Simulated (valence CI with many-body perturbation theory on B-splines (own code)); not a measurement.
Results of a calculation; reference values are marked as such.
Ts XCV: input, log and results

The program does CI of the valence electrons with many-body perturbation theory for a frozen closed Dirac-Fock core.

Command, and the settings that its task file holds:

```sh
python run_cv.py task.json out
```

```
atom Ts  Z=117  mass_number=294  rms_radius_fm=6.1289
core [Ar]
valence 3d5
avg = 1
basis = S
breit = 1
cap = 10000
capref = 1200
cscale = 1
de = 0.0
dress = 0
eps = 2e-08
h = 0.27
hh = 1
l2 = 3
lcore = 6
maxit = 60
n2 = 5
natural = 1
nlev = 20
nno = [3, 3, 3, 3, 1]
nroot = 26
ns = 4
nsp = [3, 3, 2, 2, 0]
pt2 = 1
qed = 1
rpa = 1
s1 = 1
s2 = 1
s3 = 1
screen = 1
tol = 2e-05
```

Log. The first blocks belong to the next ion, which gives the ionisation energy. Fields: 2J, parity (1 odd), roots, reference size, generating configurations, candidates as configurations/state functions, variational space P, stored matrix elements, Davidson steps; e2 is the range of second-order energies in hartree. The first line gives the box (bohr), its intervals, the orbitals and the steps of their self-consistent field. Window is the range of levels sought, series limit the energy at which the first omitted orbital would enter, core excitation an estimate of the first excitation out of the core, left out the lowest levels not solved, and shifts from estimates the range by which levels moved from their first estimate, all in cm⁻¹.

```
rmax 1.2 intervals 53 orbitals 40 references ['3d5', '3d4 4s', '3d4 4p'] scf 3 t 1.0
2J=0 par=0 roots 2 ref 17 generators 2 cand 1145/2051 P 576/998 nnz 0 it 0
2J=0 par=0 roots 2 ref 17 generators 3 cand 582/1070 P 1027/1883 nnz 0 it 4
   second order: generators 4 cand 131/185 e2 -0.00000 -0.00000
reference levels 556, estimated 10, window 3804317 1/cm; series limit 76857376, core excitation 4755397
2J=5 par=0 roots 2 ref 81 generators 3 cand 1372/16534 P 359/3602 nnz 3.6e+06 it 4
2J=5 par=0 roots 2 ref 81 generators 4 cand 1258/15510 P 877/9981 nnz 2.4e+07 it 5
   second order: generators 5 cand 1518/28147 e2 -0.00026 -0.00006
left out: unestimated 9549025, estimated 4826867, shifts from estimates 0 to 0
```

**Question.** What became of the run, and why?

**Answer.** It gave no result: the setting left no core shell for the response of the core. The program said: "need at least one array to concatenate".

Time and hardware: the run behind this lasted 8.7 s of wall time on one thread of Arm Neoverse N1. The host was shared with other jobs.
